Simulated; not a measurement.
Results of a calculation; reference values are marked as such.
Valence configurations of the mendelevium ion Md2+ (all share [Rn]). Level of theory: scalar-relativistic Kohn-Sham, BLYP, spin-polarised, spherical densities, point nucleus; open shells are filled with parallel spins first (spin-orbit coupling, left out, can overturn this in heavy ions) (a radial shooting solver on a logarithmic mesh with Libxc functionals). Energies are relative to 5f13; eigenvalues in eV for spin up.

| valence | E (eV) | moment (Bohr magnetons) | e(5f) | e(6d) | e(7p) | e(7s) |
|---|---|---|---|---|---|---|
| 5f13 | 0.000 | 1 | -20.437 | - | - | - |
| 5f12.5 7p0.5 | 5.380 | 2 | -24.531 | - | -11.628 | - |
| 5f12 6d1 | 8.020 | 3 | -25.473 | -14.930 | - | - |
| 5f12 6d0.5 7p0.5 | 9.981 | 3 | -27.100 | -16.035 | -11.953 | - |
| 5f12 7p1 | 12.111 | 3 | -28.733 | - | -12.671 | - |
| 5f11.5 7p1.5 | 20.296 | 4 | -33.018 | - | -13.619 | - |
| 5f10.5 6d2 7p0.5 | 27.791 | 6 | -34.910 | -18.539 | -12.727 | - |
| 5f11 7p2 | 30.004 | 5 | -37.377 | - | -14.505 | - |
| 5f10 6d1 7s2 | 31.373 | 5 | -39.607 | -20.202 | - | -20.669 |
| 5f10 6d1 7s1 7p1 | 37.922 | 7 | -41.191 | -21.662 | -14.183 | -22.023 |

NIST lists [Rn] 5f13 as the ground configuration; this level of theory agrees among the configurations tried. The energies are those of spherical high-spin densities, not of single terms.

Timing: 10 timed runs behind this needed 0.36 to 0.41 s of wall time each (median 0.39 s), on one thread of Arm Neoverse V2. The hosts were shared, so the times are rough.
